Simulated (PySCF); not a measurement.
**At²⁺ (astatine, charge +2): UHF calculation**

Configuration: [Xe] 4f14 5d10 6s2 6p3, high-spin 4S determinant. Computed with PySCF 2.14 in cc-pVDZ-PP with ECP60MDF, with a scalar-relativistic core potential.

| Quantity | Value |
| --- | --- |
| Total energy | -260.410801 hartree |
| One-electron energy | -437.6206 hartree |
| Hartree (Coulomb) energy | 195.0846 hartree |
| Exchange energy | -17.8748 hartree |
| ⟨S²⟩ | 3.7531 |
| ⟨L²⟩ | 0.000 |
| Sum of ⟨r⟩ | 29.38 bohr |
| Sum of ⟨r²⟩ | 48.53 bohr² |
| Time after the integrals | 0.06 s of wall time on 1 thread of Intel(R) Xeon(R) Platinum 8375C CPU @ 2.90GHz (shared host) |

```csv
shell,electrons,mean orbital energy (eV),"rms radius, mean of both spins (bohr)"
5s α,1,-231.86,0.851
5s β,1,-231.03,0.851
5p α,3,-158.04,0.960
5p β,3,-157.35,0.960
5d α,5,-68.811,1.20
5d β,5,-68.081,1.20
6s α,1,-45.970,2.04
6s β,1,-38.716,2.04
6p α,3,-28.604,2.51
```

Energies and moments cover only the electrons outside the core potential. Spin-orbit coupling, which splits the p, d and f shells strongly at this Z, is absent. Spin-orbit coupling is strong in this species (close to jj coupling), so the high-spin LS determinant is a model state, not a physical level.
